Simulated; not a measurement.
Results at the PBE0-D4/def2-TZVP geometry: LUMO energy (PBE/def2-TZVPP) -1.69 eV; ideal-gas entropy at 298 K and 1 bar (rigid rotor, harmonic PBE0-D4/def2-TZVP) 334 J/(mol·K); HOMO energy (PBE/def2-TZVPP) -5.70 eV.

Each molecule was computed in one conformer, which needn't be the lowest.

(1) Which molecule gave them?
A. `C[C](=N)[InH][Cl]`
B. `FB1[SiH2][Se]1`
C. `O[CH2][GaH][OH]`
D. `C[O][GaH][OH]`

## Answers

(1) C. The others give `C[O][GaH][OH]`: -1.30, 337, -6.27; `C[C](=N)[InH][Cl]`: -2.92, 374, -5.76; `FB1[SiH2][Se]1`: -2.40, 311, -6.25.

Wall times of runs on species here: PBE0-D4/def2-TZVP vibrational analysis (4 runs), 1.7 to 2.4 min each. They ran on 2 to 4 threads of various AMD EPYC, Arm Neoverse and Intel Xeon processors, plus one NVIDIA H100 GPU for one of the runs. Shared hosts and GPUs; development build.
